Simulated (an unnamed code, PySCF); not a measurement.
Complex: GeH3I (SMILES [GeH3][I]) (first 5 atoms) with CH4 (SMILES C); geometry from B3LYP-D3(BJ)/def2-TZVP, rigid monomers moved along the line of their centres of mass till Ge1···C6 is 4.40 Å.
(charge 0, multiplicity 1):
```xyz
10

Ge    -0.96600     1.13646     0.75836
I      0.21708    -0.99698     0.05100
H      0.06753     2.02845     1.45395
H     -1.50920     1.79795    -0.51394
H     -2.09979     0.74161     1.71024
C      0.13890    -0.00582     4.85821
H      0.51892    -0.59488     4.02492
H      0.51790    -0.41393     5.79408
H      0.46819     1.02745     4.75535
H     -0.94984    -0.04247     4.86233
```

Counterpoise-corrected where a basis set is named; no monomer relaxation.

Correlated levels freeze the cores. Filled d and f shells under p-block atoms count as core. CBS(a, b) extrapolates the correlation energy as X⁻³ and adds the Hartree–Fock energy of set b.

Programs: unnamed code; PySCF for the dispersion terms.  In def2 rows elements past Kr take small-core potentials, without spin–orbit coupling.

PBE/def2-TZVPPD gives -1.6 kJ/mol for the interaction energy.

Task: Where do these levels fall relative to PBE: PBE-D3(BJ)/def2-TZVPPD, r2SCAN/def2-TZVPPD, B3LYP/def2-TZVPPD, wB97M-V/def2-TZVPPD, MP2/CBS(def2-SVPD, def2-TZVPPD), MP2/CBS(def2-SVPD, def2-TZVPPD) + ΔCCSD(T)/def2-SVPD.

Result (each level minus PBE): PBE-D3(BJ)/def2-TZVPPD -3.1; r2SCAN/def2-TZVPPD -0.2; B3LYP/def2-TZVPPD 2.3; wB97M-V/def2-TZVPPD -1.8; MP2/CBS(def2-SVPD, def2-TZVPPD) -1.8; MP2/CBS(def2-SVPD, def2-TZVPPD) + ΔCCSD(T)/def2-SVPD -1.8 kJ/mol. 1 of 6 lie above PBE; the widest gap is to PBE-D3(BJ)/def2-TZVPPD.
